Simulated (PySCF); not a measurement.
C3H8NO (SMILES CN(C)C=[OH+]), charge +1, singlet, at a GFN2-xTB geometry.

Input for PySCF:
```python
from pyscf import gto, scf, dft

mol = gto.M(
    atom='''
C    -0.73167972   -1.14649548    0.58147152
N    -0.32749045    0.16294619    0.12467996
C    -1.27175011    1.22630015    0.36089755
C     0.80219514    0.36526470   -0.45731035
O     1.63846582   -0.60936410   -0.66156684
H    -0.93219996   -1.11495839    1.65241951
H     0.04658152   -1.87864371    0.38168376
H    -1.64787047   -1.44599768    0.07212058
H    -0.90275906    2.17745703   -0.01518407
H    -1.46261890    1.31766064    1.43103265
H    -2.21775428    0.99337170   -0.12983891
H     1.04430255    1.37695391   -0.77701860
H     2.46443317   -0.36197009   -1.10579244
''',
    basis='6-31g',
    charge=1,
    verbose=4,
)

mf = dft.RKS(mol)
mf.xc = 'pbe'
mf.kernel()
```

Question: What total energy does PBE/6-31G (PySCF) give?

Answer: -248.475406 Ha

Question: Estimate the number of basis functions that PBE/6-31G returns for this input.

Answer: 61

Question: Estimate the nuclear repulsion energy that PBE/6-31G returns for this input.

Answer: 192.5485 Eh

Question: Estimate the Mulliken (on the basis functions themselves) charges in atom order that PBE/6-31G returns for this input.

Answer: C1 -0.35, N2 -0.41, C3 -0.33, C4 0.38, O5 -0.45, H6 0.24, H7 0.25, H8 0.24, H9 0.22, H10 0.25, H11 0.25, H12 0.26, H13 0.46
